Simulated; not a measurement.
A structure relaxed at r2SCAN-D4/def2-SVP, charge 0, singlet:

```xyz
9

Re   -1.1565    0.5364    0.5773
O    -0.9278    1.1578    2.1560
O    -1.2271    1.7632   -0.6131
O    -2.4971   -0.5265    0.5098
C     0.5005   -0.5926    0.1508
C     1.2990   -0.3654   -0.9067
H     0.7186   -1.4230    0.8397
H     1.1166    0.4497   -1.6152
H     2.1739   -0.9995   -1.0986
```

Problem. Give its formula, name or SMILES and point group.

Solution. ReO3(vinyl) (C2H3O3Re). Point group Cs (tolerance 0.1 Å).

Problem. Summarise the bond lengths by kind (pairs closer than 1.2 times the sum of covalent radii, bridged metal pairs left out).

Solution. 3 × O–Re 1.71 Å; 1 × C–Re 2.05 Å; 1 × C–C 1.34 Å; 3 × C–H 1.10 Å. The metal has 4 neighbours: O 1.71 Å, O 1.71 Å, O 1.71 Å, C 2.05 Å.

In the def2 sets Re takes a core potential; there is no spin–orbit coupling.

Timing: the r2SCAN-D4/def2-SVP relaxation behind this (9 atoms in its input) needed 11 s of wall time on 4 threads of Intel Xeon 6975P-C. The host was shared, so the time is rough. The program was a development build.
